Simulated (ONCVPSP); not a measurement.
Building the ONCV potential for W (PBE, fully relativistic).

ONCVPSP 4.0.1 input, shortened (lines: element, Z, core and valence counts, functional; n l f; lmax; l rc ep ncon nbas qcut; lloc lpopt rc5 dvloc0; l nproj debl; icmod fcfact rcfact), PBE, fully relativistic:

```
  W 74.00   10    5        4      upf
    1    0    2.00
    2    0    2.00
    2    1    6.00
    3    0    2.00
    3    1    6.00
    3    2   10.00
    4    0    2.00
    4    1    6.00
    4    2   10.00
    4    3   14.00
    5    0    2.00
    5    1    6.00
    5    2    4.00
    6    0    1.75
    6    1    0.25
    3
    0    1.85    0.00    4    7    5.10
    1    2.10    0.00    4    8    7.20
    2    2.80    0.00    5   10    5.20
    3    2.15    0.20    5    8    5.00
    4    3    1.80    1.00
    0    2    1.70
    1    2    1.60
    2    2    2.50
    3    2    2.50
    0    0.00    0.00
```

Open shells are filled in proportion to 2j + 1.

All-electron outer shells of the reference configuration (PBE, scalar-relativistic, ld1.x):

```
shell  level (eV)  outermost node (bohr)  outermost maximum (bohr)
   4d     -238.85                   0.22                      0.45
   5s      -79.49                   0.53                      0.96
   5p      -43.63                   0.57                      1.09
   4f      -33.63                      –                      0.43
   6s       -6.00                   1.28                      2.64
   5d       -4.86                   0.63                      1.49
   6p       -1.58                   1.54                      3.70
```

Q: Does the generator finish with these settings?

A: Yes, a potential is produced and its reference levels are reproduced.

Q: Estimate the cutoffs (Ha) at which the residual kinetic energy of the hardest occupied pseudo-wave falls to 1 and 0.1 mHa per electron.

A: 14 Ha and 30 Ha. The cutoffs count occupied waves only; projector 2 of the f channel, the hardest unoccupied one, needs 69 Ha at the loose tolerance.

Q: What does a ghost test show?

A: No bound ghost flagged; GHOST(+) flags only above 600 eV.

Its largest configuration-test error is +0.9 meV (5s2 5p6 5d4 6s1 6p0). 2 of 4 tests not solved or not reliable.

The ONCVPSP run behind this took 7.1 s of wall time on one thread (processor not recorded).
